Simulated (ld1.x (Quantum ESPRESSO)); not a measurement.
## Scattering properties, RRKJ potential for U

```
Element                 : uranium (U)
Generator               : ld1.x (Quantum ESPRESSO) 7.5
Type                    : norm-conserving RRKJ (Kleinman–Bylander form)
Functional              : PBEsol
Relativity              : scalar-relativistic
Frozen core             : [Xe] 4f14 5d10
Valence charge          : 14
Reference configuration : 5f3 6s2 6p6 6d1 7s1 7p0 (charge +1)
Partial waves           : 6p (bound): rc 3.20 bohr; 6d (bound): rc 3.20 bohr; 5f (bound): rc 1.50 bohr; 6s (bound): rc 1.50 bohr
Local potential         : the s channel
Core correction         : a·sin(br)/r model core inside 0.90 bohr
rho0                    : 0.001
```

Occupied shells without a wave of their own: 7s. They enter only through the test configuration that unscreens the potential, and ld1.x also counts them in the model core charge.

The phase is arctan(r·u′/u) with u = r·R(r), unwrapped; energies in Ry, scanned from -6 to 5 Ry. A pole is an energy at which the radial function vanishes at the test radius. The pseudo phase is shifted by a multiple of π to meet the all-electron one at the reference energy, and phase errors are pseudo minus all-electron; the curves can meet again beyond the range given. Levels narrower than the energy grid can be missing from the lists of poles.

| channel | radius (bohr) | reference energy (Ry) | poles, all-electron | poles, pseudo | unbroken range about the reference energy with phases within 0.05 rad | phase error 1 Ry above the reference energy (rad) |
| --- | --- | --- | --- | --- | --- | --- |
| s | 3.48 | -3.97 | -3.95, 0.81 | -3.95, 0.75 | below -0.8 | -0.000 |
| p | 3.48 | -2.16 | -2.07, 2.15 | -2.07, 1.79 | below -0.4 | -0.005 |
| d | 3.48 | -0.58 | -0.04, 4.24 | -0.04, 3.88 | below 1.4 | -0.003 |
| f | 3.48 | -0.69 | -0.64, 2.40 | -0.64, 2.46 | below 3.8 | +0.005 |

ld1.x takes every shell without a wave as core, so the model core holds the 7s electrons as well and exchange and correlation see them twice. This cancels in the reference configuration, but the file is broken for other ones, and its errors say nothing about a proper core correction.

Phases in the d channel:

```
E (Ry)  all-electron  pseudo
 -6.00         1.447   1.447
 -5.74         1.444   1.444
 -5.48         1.440   1.440
 -5.22         1.437   1.437
 -4.96         1.433   1.433
 -4.70         1.428   1.428
 -4.44         1.423   1.423
 -4.18         1.418   1.418
 -3.92         1.412   1.412
 -3.66         1.405   1.405
 -3.40         1.397   1.397
 -3.14         1.387   1.387
 -2.88         1.377   1.377
 -2.62         1.363   1.363
 -2.36         1.347   1.346
 -2.10         1.325   1.325
 -1.84         1.295   1.295
 -1.58         1.250   1.250
 -1.32         1.173   1.173
 -1.06         1.004   1.003
 -0.80         0.382   0.382
 -0.54        -1.027  -1.027
 -0.28        -1.436  -1.437
 -0.02        -1.577  -1.578
  0.24        -1.659  -1.661
  0.50        -1.725  -1.728
  0.76        -1.793  -1.800
  1.02        -1.883  -1.897
  1.28        -2.030  -2.066
  1.54        -2.344  -2.460
  1.80        -3.123  -3.401
  2.06        -3.958  -4.112
  2.32        -4.301  -4.377
  2.58        -4.453  -4.501
  2.84        -4.537  -4.573
  3.10        -4.591  -4.621
  3.36        -4.629  -4.657
  3.62        -4.659  -4.687
  3.88        -4.683  -4.712
  4.14        -4.705  -4.735
  4.40        -4.724  -4.759
  4.66        -4.742  -4.784
  4.92        -4.760  -4.813
```

Cost: the run behind this took 4.6 s (wall time) on one thread (processor not recorded).
